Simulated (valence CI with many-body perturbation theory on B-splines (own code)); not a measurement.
Values are calculated unless marked as measured or tabulated.
# Hyperfine factors and g values of Fm⁶⁹⁺

Level of theory: relativistic CI+MBPT: three valence electrons over a frozen Dirac-Fock core [Ar] 3d10, a basis of 11 s, 11 p, 9 d, 7 f, 5 g, 2 h, 1 i functions for each j, with the one-electron correlation potential Σ1, the two-electron term Σ2, the three-electron term Σ3, Breit, model QED; selected CI, second order for the rest (own B-spline code, finite nucleus).

No measured spectrum was set against this ion. As an estimate, large intervals hold to a few tenths of a per cent, small ones and those within an open d or f shell to about a per cent.

A/g_I is the dipole constant over the nuclear g factor μ/I (μ in nuclear magnetons, uniformly magnetised nucleus), B/Q the quadrupole constant per barn. Both hold the static response of the core; the bare values leave it out. Large factors of s and p1/2 electrons are usually good to 5 to 10 %; those of open d and f shells near neutrality can be off by tens of per cent, and small factors of p3/2, d and f electrons come from cancelling terms and can be off by a factor of two or in sign, in half-filled shells by more. B is blank for J = 1/2, where it vanishes, and for nearly pure S terms. Energies count from the lowest level.

Levels are named by their leading jj configuration (3d3/2^4 stands for four electrons in 3d with j = 3/2), which in mixed levels can hold well under half, so a name can repeat and another be missing. Letters in brackets count levels of one name in rising energy.

```csv
Level,E (eV),g,A/g_I (MHz),A/g_I bare,B/Q (MHz/b),B/Q bare
(4s^2 4p1/2) J=1/2,0.0,0.650,3520000,3440000,,
(4s 4p1/2^2) J=1/2,173.1,2.050,9370000,9130000,,
(4s^2 4p3/2) J=3/2,500.8,1.323,199000,192000,444000,434000
(4s 4p1/2 4p3/2) J=3/2 [a],651.5,1.621,1870000,1820000,363000,354000
(4s 4p1/2 4p3/2) J=5/2,665.2,1.329,2690000,2620000,390000,381000
(4s 4p1/2 4p3/2) J=3/2 [b],682.7,1.010,224000,217000,214000,209000
(4s 4p1/2 4p3/2) J=1/2,685.4,1.294,-3940000,-3840000,,
(4s^2 4d3/2) J=3/2,760.6,0.800,74200,75400,84000,83400
(4p1/2^2 4p3/2) J=3/2,854.6,1.309,231000,223000,418000,408000
(4s^2 4d5/2) J=5/2,856.4,1.192,57900,58200,81300,80100
(4s 4p1/2 4d3/2) J=3/2 [a],898.1,0.512,-763000,-741000,81600,80700
(4s 4p1/2 4d3/2) J=5/2,911.2,1.014,2620000,2560000,55000,55100
(4s 4p1/2 4d3/2) J=1/2,931.2,0.420,-4120000,-4010000,,
(4s 4p1/2 4d3/2) J=3/2 [b],935.2,1.243,2540000,2480000,55200,54300
(4s 4p1/2 4d5/2) J=5/2 [a],1008.9,1.356,847000,828000,78800,77600
(4s 4p1/2 4d5/2) J=7/2,1019.6,1.232,1850000,1810000,38400,38100
(4s 4p1/2 4d5/2) J=5/2 [b],1028.6,1.032,-14600,-11600,83500,82000
(4s 4p1/2 4d5/2) J=3/2,1030.9,1.116,-2440000,-2370000,41100,40500
(4p1/2^2 4d3/2) J=3/2,1096.2,0.782,101000,99100,82300,81600
(4s^2 4f5/2) J=5/2,1119.1,0.848,15800,18200,27500,24900
(4s^2 4f7/2) J=7/2,1150.7,1.135,30600,31500,28400,24200
(4s 4p3/2^2) J=5/2,1159.5,1.444,2040000,1990000,58300,57000
(4s 4p3/2^2) J=1/2,1185.5,1.955,9400000,9170000,,
(4s 4p3/2^2) J=3/2,1190.0,1.191,-1640000,-1600000,-47200,-46300
(4p1/2^2 4d5/2) J=5/2,1205.0,1.188,534,4570,67800,66700
(4s 4p1/2 4f5/2) J=5/2 [a],1270.2,0.701,-545000,-529000,24600,22100
(4s 4p1/2 4f5/2) J=7/2,1281.3,0.993,1820000,1770000,-9360,-11100
(4s 4p1/2 4f5/2) J=5/2 [b],1288.3,1.060,1260000,1230000,48000,45500
(4s 4p1/2 4f5/2) J=3/2,1289.0,0.647,-2540000,-2470000,1410,292
(4s 4p1/2 4f7/2) J=7/2 [a],1304.2,1.220,417000,409000,20700,16700
(4s 4p1/2 4f7/2) J=9/2,1315.5,1.180,1440000,1410000,-21300,-24300
(4s 4p1/2 4f7/2) J=7/2 [b],1319.3,1.053,49600,50700,55100,50800
(4s 4p1/2 4f7/2) J=5/2,1321.6,1.064,-1740000,-1690000,983,-1690
(4p1/2 4p3/2^2) J=3/2,1348.7,1.446,-432000,-423000,15300,15000
(4p1/2 4p3/2^2) J=5/2,1350.5,1.181,913000,887000,13000,12700
(4p1/2 4p3/2^2) J=1/2,1363.1,0.655,3550000,3460000,,
(4s 4p3/2 4d3/2) J=3/2 [a],1412.0,1.275,996000,970000,-1290,-1990
(4s 4p3/2 4d3/2) J=1/2 [a],1412.3,2.216,4410000,4290000,,
(4s 4p3/2 4d3/2) J=5/2 [a],1412.9,1.224,1280000,1250000,180000,176000
(4s 4p3/2 4d3/2) J=7/2,1418.9,1.214,1460000,1420000,501000,490000
```

Run time: the calculation behind this took 2 min on one thread of Arm Neoverse V1. The host was shared, so the time is rough.
